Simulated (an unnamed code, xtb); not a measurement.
One start relaxed at several levels (xtb for GFN2-xTB, else the unnamed code in def2-TZVP; the unnamed code runs restricted): C5H10Si (intended: SMILES C#C[Si](C)(C)C), every atom displaced at random, sigma 0.10 A.

```xyz
16

C      0.7707    -1.7478     0.0759
Si    -0.0227    -0.0889    -0.0170
C     -1.6252    -0.1492    -0.0561
C      0.5602     0.7161     1.5309
C      0.4994     1.0303    -1.4243
C      0.8158     1.6550    -2.3582
H      0.3678    -2.2808     0.6506
H      1.9559    -1.6188    -0.0698
H      0.4357    -2.3013    -1.0208
H     -2.2360    -0.6815     0.6903
H     -2.2676    -0.4775    -0.9598
H     -2.3582     0.8718     0.0927
H      0.0078     1.7500     1.5804
H      0.1279     0.0255     2.5884
H      1.6176     0.8530     1.6799
H      1.3508     2.4440    -2.9829
```
Charge 0, spin multiplicity 1.

Bonds are judged by distance (1.2 times the sum of covalent radii, 1.32 for bridging hydrogen, 1.5 where pieces are held stiffly; atoms across a flat four-ring of two O, N, S or halogen bridges, and doubly bridged s-block atoms, are not joined).

| level | first stationary point | lowering from it (kcal/mol) | final structure | point group | C–C bonds (Å) | C–Si bonds (Å) | C–H bonds (Å) | lowest mode (cm⁻¹) | rough cost (core-s, shared machine) |
|---|---|---|---|---|---|---|---|---|---|
| GFN2-xTB | minimum | 0.0 | same bonds | C3v | 1.202 | 1.861 to 1.906 | 1.053 to 1.086 | 94 | - |
| PBE | minimum | 0.0 | same bonds | C3v | 1.219 | 1.847 to 1.883 | 1.072 to 1.101 | 118 | 700 |
| PBE0 | minimum | 0.0 | same bonds | C3v | 1.207 | 1.842 to 1.870 | 1.066 to 1.094 | 122 | 1000 |

GFN2-xTB: Another start of this set ends 15.2 kcal/mol lower at this level (C#CC(C)(C)[SiH3]; Cs).
